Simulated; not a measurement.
# Match the barriers

Saddle point of CH$_{4}$BF$_{3}$O, singlet (BF₃ ([F][B]([F])[F]) + CH₄O ([CH3][OH]) → CH₃BF₂O ([CH3][O][B]([F])[F]) + HF; bonds formed: F2–H5; dative contacts that become bonds: B1–O6; bonds broken: B1–F2, H5–O6), PBE0-D4/def2-TZVP structure:

B1  (-0.112, -1.204, 0.000)
F2  (0.874, -1.247, -1.370)
F3  (-1.060, -2.114, -0.184)
F4  (0.674, -1.308, 1.071)
H5  (0.391, -0.258, -1.304)
O6  (-0.452, 0.164, -0.433)
C7  (-0.131, 1.276, 0.399)
H8  (-0.777, 1.264, 1.278)
H9  (-0.321, 2.181, -0.176)
H10  (0.913, 1.246, 0.717)
(Å)

Computed with an electronic-structure code (basis: def2-TZVPP, with def2-QZVPP for the basis limit); correlated methods freeze the cores. Extrapolation: Hartree–Fock as exp(−7.88 √X), correlation as X^−2.97. Four methods, as single points on the PBE0-D4 structures, gave these electronic barriers from the start structure: 0.841, 1.121, 1.190, 1.660 eV.

The methods were, in alphabetical order, HF, MP2, r2SCAN-D4, SPW92. Which gave which? (A judgement: the text doesn't fix the answer.)

The calculation gives: SPW92 0.841; r2SCAN-D4 1.121; MP2 1.190; HF 1.660 eV. For comparison, CCSD(T) at an estimated basis limit (MP2 extrapolated from triple and quadruple zeta, plus CCSD(T) − MP2 in triple zeta) gives 1.255 eV.

The T1 diagnostic stays at or below 0.012.

The step is the kind of ligand exchange by which a precursor binds to a hydroxyl group, or is hydrolysed, in atomic layer deposition of oxides.

Labels in which every atom is bracketed show which atoms are joined, not bond orders.

For scale, one of the runs: CCSD(T)/def2-TZVPP, 242 basis functions, launched by `dft run in.yaml --threads 8 --pin off --events-out ev --progress --plain --max-ram 19148MiB`. The run took 2.1 min on 8 CPU threads of an Arm Neoverse V1 (shared host), with 5.5 GiB of host memory at its peak.
